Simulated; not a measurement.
This singlet lies 1.69 eV below the relaxed triplet at the level frozen-core CCSD(T)/cc-pVDZ // PBE0-D3(BJ)/def2-TZVP.

Species: CH3GeNO, SMILES `[NH2][Ge][CH]=O` (lower singlet) (charge 0, multiplicity 1).

Question: Give a relaxed geometry from PBE0-D3(BJ)/def2-TZVP.

Answer: One answer among several that fit: the end point of this relaxation, one of several conformers (outside a Z-matrix the atoms follow the SMILES, hydrogens last).
Cartesian coordinates (Å) in one orientation:
```xyz
7

N      1.343    -0.101     0.205
Ge     0.529     1.002    -0.957
C     -1.325     0.274    -0.267
O     -1.402    -0.574     0.585
H      0.790    -0.702     0.806
H      2.339    -0.189     0.324
H     -2.274     0.681    -0.696
```
